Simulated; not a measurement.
Cu(NCMe)(OMe) (C3H6CuNO). The state is a singlet with charge 0. Geometry r2SCAN-D4/def2-SVP; atoms count from 1.

```xyz
12

Cu   -0.529    0.772    0.112
N     0.107   -0.622   -0.800
C     0.536   -1.538   -1.383
C     1.065   -2.674   -2.105
H     0.557   -2.777   -3.076
H     0.911   -3.601   -1.529
H     2.144   -2.548   -2.286
O    -1.208    2.176    0.939
C    -0.949    2.595    2.229
H    -1.216    1.847    3.014
H    -1.537    3.509    2.469
H     0.118    2.862    2.416
```

Estimate the Mulliken populations from the PBE0/def2-TZVP orbitals of the program.


```json
{"atom": "Cu1", "charge (e)": "0.10", "d electrons": "9.73"}
{"atom": "N2", "charge (e)": "0.09", "d electrons": "–"}
{"atom": "C3", "charge (e)": "-0.10", "d electrons": "–"}
{"atom": "C4", "charge (e)": "-0.26", "d electrons": "–"}
{"atom": "H5", "charge (e)": "0.18", "d electrons": "–"}
{"atom": "H6", "charge (e)": "0.18", "d electrons": "–"}
{"atom": "H7", "charge (e)": "0.18", "d electrons": "–"}
{"atom": "O8", "charge (e)": "-0.50", "d electrons": "–"}
{"atom": "C9", "charge (e)": "-0.11", "d electrons": "–"}
{"atom": "H10", "charge (e)": "0.07", "d electrons": "–"}
{"atom": "H11", "charge (e)": "0.09", "d electrons": "–"}
{"atom": "H12", "charge (e)": "0.07", "d electrons": "–"}
```
Mulliken values and Mayer orders depend strongly on the basis.

And the Mayer bond orders between bonded heavy atoms (over 0.3)?

Cu1–N2 0.80 (1.78 Å); Cu1–O8 0.94 (1.76 Å); N2–C3 2.64 (1.17 Å); C3–C4 1.00 (1.45 Å); O8–C9 1.01 (1.38 Å).
